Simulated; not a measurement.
Kinetic energies: the exact non-interacting value of the Kohn-Sham orbitals and orbital-free approximations, in hartree. Species: Pb14+ [Xe] 4f14; As [Ar] 3d10 4s2 4p3. Method: non-relativistic Kohn-Sham, r2SCAN, spin-polarised, spherical densities, point nucleus; meta-GGA in the generalised Kohn-Sham scheme; computed with a radial shooting solver on a logarithmic mesh with Libxc functionals. Every spin shell is full or empty, so the densities are truly spherical. Functionals are evaluated on that one density, not self-consistently.

\begin{tabular}{lrr}
functional & Pb14+ & As \\ \hline
exact & 19464.0 & 2234.47 \\
Thomas-Fermi & 18569 & 2098.8 \\
von Weizsacker & 6866.3 & 1067.7 \\
TF + vW & 25435 & 3166.5 \\
TF + vW/5 & 19942 & 2312.4 \\
APBEK & 19473 & 2236.3 \\
revAPBEK & 19500 & 2241.4 \\
Perdew 92 & 19334 & 2217.7 \\
Pearson & 19302 & 2209.0 \\
LKT & 22551 & 2738.6 \\
PG1 & 21871 & 2633.3 \\
DePristo-Kress & 19426 & 2232.2 \\
Ernzerhof & 19373 & 2225.6 \\
\end{tabular}

Time and hardware: of two timed runs behind this, the shorter took 0.16 s of wall time and the longer 0.22 s, on one thread (processor not recorded).
